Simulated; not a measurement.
Values are calculated unless marked as measured or tabulated.
All-electron atom: the rhenium ion Re3+ in [Xe] 4f14 5d4. Code: a radial shooting solver on a logarithmic mesh with Libxc functionals. Model: scalar-relativistic Kohn-Sham, PBEsol, spin-polarised, spherical densities, finite nucleus; open shells are filled with parallel spins first (spin-orbit coupling, left out, can overturn this in heavy ions); Fermi nuclear charge, rms radius 5.3698 fm.

Local quantities along the radius. ELF = 1/(1 + alpha^2) is the electron localisation function; alpha = (tau - tau_W)/tau_unif compares the Pauli kinetic energy density with that of the uniform gas (summed over spins); s = |grad rho|/(2 (3 pi^2)^(1/3) rho^(4/3)) is the reduced gradient; -r V(r) is the screened charge that the Kohn-Sham potential of spin up presents (atomic units); r v_xc is r times the local exchange-correlation potential of spin up (hartree bohr). tau is taken from the large components.

r (bohr)    ELF    alpha       s  -r V(r)   r v_xc
0.001192  0.999  0.02411  0.8126    74.47  -0.1263
0.00159   0.999  0.02628  0.7193    74.28  -0.1502
0.002104  0.999  0.02965  0.6550    74.04  -0.1799
0.002806  0.999  0.03519  0.6118    73.70  -0.2175
0.003742  0.998  0.04437  0.5895    73.26  -0.2624
0.004991  0.996  0.06036  0.5868    72.68  -0.3135
0.006657  0.992  0.09032  0.6040    71.93  -0.3686
0.008878  0.977   0.1518  0.6411    70.96  -0.4230
0.01184   0.922   0.2899  0.6926    69.72  -0.4703
0.01579   0.730   0.6074  0.7279    68.16  -0.5044
0.0209    0.431    1.150  0.6605    66.26  -0.5281
0.02787   0.338    1.401  0.4350    63.86  -0.5754
0.03717   0.530   0.9422  0.2837    60.98  -0.6932
0.04958   0.728   0.6110  0.3319    57.53  -0.8243
0.06613   0.675   0.6933  0.4542    53.45  -0.8940
0.0882    0.391    1.247  0.4417    48.75  -0.9003
0.1176    0.433    1.145  0.2265    43.54   -1.008
0.1569    0.704   0.6486  0.2876    37.91   -1.190
0.2076    0.600   0.8172  0.4939    32.19   -1.192
0.2769    0.267    1.656  0.3464    26.19   -1.102
0.3693    0.595   0.8247  0.1739    20.43   -1.341
0.4926    0.699   0.6566  0.3882    15.18   -1.445
0.657     0.442    1.123  0.5807    11.03   -1.280
0.8762    0.370    1.305  0.4941    8.055   -1.184
1.169     0.613   0.7939  0.5512    6.069   -1.225
1.559     0.581   0.8491  0.8606    4.821   -1.143
2.062     0.341    1.389   1.376    4.124  -0.9344
2.751     0.111    2.829   2.521    3.645  -0.6113
3.669     0.014    8.388   5.850    3.433  -0.4295
4.893     0.000    46.80   19.18    3.252  -0.2524

On this mesh the ELF has minima near r = 0.028, 0.10, 0.28, 0.76 bohr, which separate the shells, and maxima near 0.057 (0.74), 0.18 (0.71), 0.43 (0.71), 1.3 (0.64).

Timing: the run behind this took 0.37 s of wall time on one thread of Arm Neoverse N1. The host was shared with other jobs.
